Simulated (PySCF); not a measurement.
## Vertical excitation energies

C6H4BrNO2.
SMILES: `c1([N+]([O-])=O)ccc(cc1)Br`

Method used: TDDFT wB97X-D/def2-SVPD, vertical, gas phase, core orbitals frozen in the response in PySCF. Isolated species at its PBE0-D3(BJ)/def2-SVP geometry, gas phase. The wB97X-D/def2-SVPD calculation is non-relativistic and has no spin–orbit coupling, an omission that weighs most on bromine. Torsions of this conformer, `[O:1]=[N+:2]([O-:3])[c:4]1[cH:5][cH:6][c:7]([Br:8])[cH:9][cH:10]1`: O1–N2–C4–C5 1°.

```csv
state,E (eV),λ (nm),f,|μ| (D),symmetry,"main configurations (H = HOMO, L = LUMO)"
S1,4.07,304.5,0.0001,0.08,–,"H-3→L (69%), H-2→L (20%), H-3→L+3 (9%)"
S2,4.56,272.2,0.0004,0.15,–,"H-4→L (89%), H-4→L+3 (10%)"
S3,4.90,253.2,0.362,4.41,A1,H→L (90%)
S4,4.91,252.7,0.013,0.82,B1 or B2,"H-1→L (75%), H→L+1 (21%)"
S5,5.98,207.2,0.039,1.31,B1 or B2,"H→L+1 (64%), H-1→L (23%)"
S6,6.06,204.7,0.0002,0.09,–,H→L+2 (86%)
```

The lowest singlet lies at 4.07 eV (304 nm, ultraviolet) and is dark (f under 0.0005); its leading configuration is HOMO-3→LUMO (69%). The strongest level in the table is S3 at 4.90 eV (253 nm, f = 0.362). S3/S4 lie within about 0.01 eV of each other. Löwdin shares by element: HOMO carbon 39% or more, bromine 38% (atoms not listed hold the other 23%); LUMO oxygen 36%, nitrogen 22%, carbon 10% or more (atoms not listed hold the other 32%). Weighted by f, the mean energy of these states is 5.00 eV. The listed states span 1.99 eV, and the widest gap between neighbours is 1.08 eV (S4 to S5). The oscillator strengths of these states sum to 0.413; summed over the whole spectrum of an exact calculation they would give the number of electrons, 98 (Thomas–Reiche–Kuhn). Symmetry labels in C2v follow from the direction of the transition dipole and are given only for states with f of 0.002 or more; B1 and B2 swap with the choice of axes. Only the lowest 6 singlets were computed, as vertical energies without vibronic structure.

Timing: the TDDFT wB97X-D/def2-SVPD run behind this (14 atoms in its input) took 67 s of wall time on one thread of Intel Xeon 6975P-C, with a peak memory of 1.4 GiB. The host was shared, so the time is rough.
